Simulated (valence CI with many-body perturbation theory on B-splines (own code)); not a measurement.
## Forbidden lines of Hs35+

Level of theory: configuration interaction combined with many-body perturbation theory (CI+MBPT): five valence electrons over a frozen Dirac-Fock core [Xe] 4f14, a basis of 7 s, 7 p, 8 d, 6 f, 4 g, 1 h functions for each j, with the one-electron correlation potential Σ1, the two-electron term Σ2, the three-electron term Σ3, Breit, model QED; selected CI, second order for the rest, scaled by the run's own slope (own B-spline code, finite nucleus).

No measured spectrum was set against this ion. As an estimate, large intervals hold to a few tenths of a per cent, small ones and those within an open d or f shell to about a per cent. Excitations out of the core, of the other parity, are not computed and may begin above about 120 eV (a cautious bound); beyond it only levels of the ground parity were kept, without lifetimes.

Lines 51 to 100 of 120 in falling wavelength, among levels below 119.72 eV, chosen from the decays that carry over 1 % of a level's rate. Wavelengths and rates use the calculated energies. Electric multipoles are in the length gauge, E1 and E2 with the static RPA response of the core. S is in atomic units (e²a₀⁴ for E2 and M2, e²a₀⁶ for E3), for M1 in squared Bohr magnetons. Weak lines are less certain than strong ones. Lines between different terms over intervals too small for the method are left out, as are lines whose strength nearly cancels.

Levels are named by their leading jj configuration (3d3/2^4 stands for four electrons in 3d with j = 3/2), which in mixed levels can hold well under half, so a name can repeat and another be missing. Letters in brackets count levels of one name in rising energy.

| λ vac (Å) | Upper | Lower | Type | A (s⁻¹) | S (a.u.) |
| --- | --- | --- | --- | --- | --- |
| 401.2 | (5d3/2 5d5/2^4) J=7/2 [a] | (5d3/2^2 5d5/2^3) J=5/2 [b] | M1 | 1.01e+05 | 1.93e+00 |
| 400.9 | (5d3/2 5d5/2^4) J=5/2 [a] | (5d3/2^2 5d5/2^3) J=7/2 [a] | M1 | 1.48e+05 | 2.12e+00 |
| 400.6 | (5d3/2 5d5/2^4) J=9/2 | (5d3/2^2 5d5/2^3) J=7/2 [b] | M1 | 5.93e+04 | 1.41e+00 |
| 400.1 | (5d3/2^3 5d5/2^2) J=3/2 [a] | (5d3/2^4 5d5/2) J=5/2 | M1 | 3.07e+05 | 2.92e+00 |
| 399.4 | (5d3/2^2 5d5/2^3) J=13/2 | (5d3/2^3 5d5/2^2) J=11/2 | M1 | 4.79e+04 | 1.58e+00 |
| 394.1 | (5d3/2 5d5/2^4) J=9/2 | (5d3/2^2 5d5/2^3) J=9/2 [b] | M1 | 1.89e+05 | 4.29e+00 |
| 393.1 | (5d3/2 5d5/2^4) J=3/2 [a] | (5d3/2^2 5d5/2^3) J=5/2 [b] | M1 | 8.63e+04 | 7.77e-01 |
| 392.5 | (5d3/2^2 5d5/2^3) J=7/2 [b] | (5d3/2^3 5d5/2^2) J=5/2 [b] | M1 | 6.11e+03 | 1.10e-01 |
| 391.5 | (5d3/2^2 5d5/2^3) J=3/2 [a] | (5d3/2^3 5d5/2^2) J=3/2 [a] | M1 | 2.82e+05 | 2.51e+00 |
| 390.6 | (5d3/2 5d5/2^4) J=3/2 [a] | (5d3/2^2 5d5/2^3) J=3/2 [a] | M1 | 3.15e+05 | 2.78e+00 |
| 389.9 | (5d3/2 5d5/2^4) J=5/2 [b] | (5d3/2^2 5d5/2^3) J=3/2 [b] | M1 | 1.05e+05 | 1.39e+00 |
| 389.1 | (5d3/2^2 5d5/2^3) J=5/2 [b] | (5d3/2^3 5d5/2^2) J=3/2 [a] | M1 | 4.75e+04 | 6.22e-01 |
| 388.4 | (5d3/2^2 5d5/2^3) J=5/2 [c] | (5d3/2^3 5d5/2^2) J=5/2 [b] | M1 | 1.14e+04 | 1.49e-01 |
| 387.6 | (5d3/2^2 5d5/2^3) J=3/2 [b] | (5d3/2^3 5d5/2^2) J=5/2 [b] | M1 | 8.83e+04 | 7.63e-01 |
| 386.2 | (5d3/2^2 5d5/2^3) J=9/2 [b] | (5d3/2^3 5d5/2^2) J=9/2 | M1 | 2.14e+05 | 4.57e+00 |
| 384.7 | (5d3/2 5d5/2^4) J=11/2 | (5d3/2^2 5d5/2^3) J=13/2 | M1 | 6.75e+04 | 1.71e+00 |
| 383.4 | (5d3/2^2 5d5/2^3) J=5/2 [b] | (5d3/2^3 5d5/2^2) J=7/2 [a] | M1 | 1.11e+05 | 1.39e+00 |
| 381.4 | (5d3/2 5d5/2^4) J=3/2 [a] | (5d3/2^2 5d5/2^3) J=1/2 [a] | M1 | 2.22e+05 | 1.83e+00 |
| 380.1 | (5d3/2^2 5d5/2^3) J=7/2 [b] | (5d3/2^3 5d5/2^2) J=9/2 | M1 | 6.54e+04 | 1.07e+00 |
| 380.0 | (5d3/2^2 5d5/2^3) J=1/2 [b] | (5d3/2^3 5d5/2^2) J=1/2 | M1 | 1.41e+05 | 5.73e-01 |
| 378.9 | (5d3/2^3 5d5/2^2) J=9/2 | (5d3/2^4 5d5/2) J=5/2 | E2 | 4.13e+02 | 2.88e-02 |
| 377.4 | (5d3/2 5d5/2^4) J=7/2 [a] | (5d3/2^2 5d5/2^3) J=9/2 [a] | M1 | 2.02e+05 | 3.23e+00 |
| 376.7 | (5d3/2^2 5d5/2^3) J=7/2 [a] | (5d3/2^3 5d5/2^2) J=5/2 [a] | M1 | 8.83e+04 | 1.40e+00 |
| 376.3 | (5d3/2^2 5d5/2^3) J=7/2 [c] | (5d3/2^3 5d5/2^2) J=7/2 [b] | M1 | 8.14e+04 | 1.29e+00 |
| 370.9 | (5d3/2^2 5d5/2^3) J=9/2 [b] | (5d3/2^3 5d5/2^2) J=11/2 | M1 | 6.91e+04 | 1.31e+00 |
| 368.2 | (5d3/2 5d5/2^4) J=5/2 [a] | (5d3/2^2 5d5/2^3) J=5/2 [a] | M1 | 6.88e+05 | 7.64e+00 |
| 367.3 | (5d3/2^3 5d5/2^2) J=5/2 [b] | (5d3/2^4 5d5/2) J=5/2 | M1 | 4.00e+03 | 4.41e-02 |
| 367.3 | (5d3/2^3 5d5/2^2) J=5/2 [b] | (5d3/2^4 5d5/2) J=5/2 | E2 | 1.76e+03 | 6.31e-02 |
| 367.1 | (5d3/2 5d5/2^4) J=11/2 | (5d3/2^2 5d5/2^3) J=9/2 [a] | M1 | 8.81e+04 | 1.94e+00 |
| 366.8 | (5d3/2 5d5/2^4) J=7/2 [a] | (5d3/2^2 5d5/2^3) J=7/2 [a] | M1 | 1.74e+05 | 2.55e+00 |
| 365.4 | (5d3/2^2 5d5/2^3) J=3/2 [c] | (5d3/2^3 5d5/2^2) J=3/2 [b] | M1 | 5.25e+04 | 3.79e-01 |
| 363.2 | (5d3/2 5d5/2^4) J=11/2 | (5d3/2^2 5d5/2^3) J=11/2 | M1 | 2.79e+05 | 5.95e+00 |
| 362.7 | (5d3/2^2 5d5/2^3) J=7/2 [c] | (5d3/2^3 5d5/2^2) J=5/2 [b] | M1 | 3.60e+04 | 5.10e-01 |
| 361.3 | (5d3/2^2 5d5/2^3) J=9/2 [b] | (5d3/2^3 5d5/2^2) J=7/2 [a] | M1 | 5.89e+04 | 1.03e+00 |
| 357.5 | (5d3/2^2 5d5/2^3) J=5/2 [c] | (5d3/2^3 5d5/2^2) J=3/2 [a] | M1 | 5.94e+04 | 6.04e-01 |
| 357.4 | (5d3/2 5d5/2^4) J=5/2 [b] | (5d3/2^2 5d5/2^3) J=5/2 [b] | M1 | 1.42e+05 | 1.44e+00 |
| 356.8 | (5d3/2^2 5d5/2^3) J=3/2 [b] | (5d3/2^3 5d5/2^2) J=3/2 [a] | M1 | 3.99e+04 | 2.69e-01 |
| 356.0 | (5d3/2^2 5d5/2^3) J=7/2 [b] | (5d3/2^3 5d5/2^2) J=7/2 [a] | M1 | 4.24e+03 | 5.67e-02 |
| 355.4 | (5d3/2 5d5/2^4) J=5/2 [b] | (5d3/2^2 5d5/2^3) J=3/2 [a] | M1 | 4.76e+04 | 4.75e-01 |
| 355.1 | (5d3/2^3 5d5/2^2) J=1/2 | (5d3/2^4 5d5/2) J=5/2 | E2 | 1.17e+03 | 1.18e-02 |
| 354.4 | (5d3/2^3 5d5/2^2) J=7/2 [b] | (5d3/2^4 5d5/2) J=5/2 | M1 | 5.32e+03 | 7.02e-02 |
| 352.7 | (5d3/2^2 5d5/2^3) J=5/2 [c] | (5d3/2^3 5d5/2^2) J=7/2 [a] | M1 | 1.31e+05 | 1.28e+00 |
| 352.1 | (5d3/2^2 5d5/2^3) J=7/2 [c] | (5d3/2^3 5d5/2^2) J=9/2 | M1 | 7.80e+04 | 1.01e+00 |
| 350.4 | (5d3/2 5d5/2^4) J=9/2 | (5d3/2^2 5d5/2^3) J=9/2 [a] | M1 | 6.02e+03 | 9.59e-02 |
| 350.0 | (5d3/2^2 5d5/2^3) J=9/2 [c] | (5d3/2^3 5d5/2^2) J=7/2 [b] | M1 | 8.38e+04 | 1.33e+00 |
| 349.9 | (5d3/2^2 5d5/2^3) J=5/2 [d] | (5d3/2^3 5d5/2^2) J=3/2 [b] | M1 | 8.32e+04 | 7.92e-01 |
| 348.2 | (5d3/2^2 5d5/2^3) J=3/2 [a] | (5d3/2^3 5d5/2^2) J=5/2 [a] | M1 | 1.58e+05 | 9.86e-01 |
| 346.8 | (5d3/2 5d5/2^4) J=9/2 | (5d3/2^2 5d5/2^3) J=11/2 | M1 | 5.92e+04 | 9.16e-01 |
| 346.2 | (5d3/2^2 5d5/2^3) J=5/2 [b] | (5d3/2^3 5d5/2^2) J=5/2 [a] | M1 | 3.80e+03 | 3.51e-02 |
| 341.2 | (5d3/2 5d5/2^4) J=9/2 | (5d3/2^2 5d5/2^3) J=7/2 [a] | M1 | 8.74e+04 | 1.29e+00 |

The run behind this took 12 min (wall time) on one thread of Intel Xeon at 2.3 GHz. The host was shared with other jobs, which can slow a run.
